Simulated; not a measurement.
Calculated with an electronic-structure code (gas phase, PBE0-D4/def2-TZVP geometries, no zero-point term in ΔE). CCSD(T)/CBS adds triple-zeta CCSD(T) − MP2 to the extrapolated MP2 energy (def2 sets, frozen cores). DFT in def2-TZVPP. Each species was taken in one conformer, which may not be the lowest.

Reaction (ligand exchange at a B–C bond): `BC[SiH2][NH][AlH2]` + `C[SiH2]N[SiH3]` → `BN([SiH3])[SiH2]C` + `C[SiH2][NH][AlH2]`

```csv
level,ΔE (eV)
ωB97X-V,-1.12
CCSD(T)/def2-TZVPP,-1.16
```

(1) What does CCSD(T)/CBS give? (An estimate is asked.)

Largest T1 diagnostic among the species: 0.012.

## Answers

(1) Computed: -1.14 eV. The listed levels differ from it by 0.02, -0.02 eV.

The D4 term adds −0.05 eV with B3LYP and −0.03 eV with PBE0; it sums over pairs of atoms, weighted by their polarisabilities, and B3LYP, whose exchange is more repulsive, gets the larger term. In def2-TZVPP, CCSD(T) changes the Hartree–Fock value by −0.07 eV (the triples alone add −0.02 eV) and MP2 changes it by −0.08 eV.

B3LYP here is the variant with VWN-RPA as its local correlation; programs differ in this.

CCSD(T)/CBS has its own doubt, a few kJ/mol and more with outer-core shells, so smaller differences from it don't rank the levels.

Wall-clock times of runs on species here: PBE0-D4/def2-TZVP vibrational analysis (2 runs), 90 s to 1.8 min each. They ran on 2 to 4 threads of AMD EPYC 7R13 or Intel Xeon Platinum 8488C, plus one NVIDIA H100 GPU for one of the runs. Shared hosts and GPUs; development build.
